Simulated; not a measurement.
Problem. Successive ionisation energies (eV) of one element, from differences of total energies of ions in their ground configurations, starting at charge 22: 622.20, 658.30, 688.10, 717.91, 848.43, 883.86, 1026.8, 1083.8, 1141.9, 1201.0, 1261.2, 1322.2, 1384.2, 1462.8, 1527.8, 1593.7, 1660.6, 1728.4, 1797.1, 1866.7, 2227.0, 2292.6. All-electron calculation, scalar-relativistic Kohn-Sham, PBE, spin-polarised, spherical densities, finite nucleus; open shells are filled with parallel spins first (spin-orbit coupling, left out, can overturn this in heavy ions); Fermi nuclear charge, rms radius 5.7211 fm. Program: a radial shooting solver on a logarithmic mesh with Libxc functionals. Which element is it?

Solution. Radium (Z = 88). The first species listed is Ra22+ in [Kr] 4d10 4f14 5s2 5p4, the last Ra43+ in [Kr] 4d9.

Run times: 23 timed runs behind this took 0.19 to 0.27 s of wall time each (median 0.21 s), on one thread (processor not recorded).
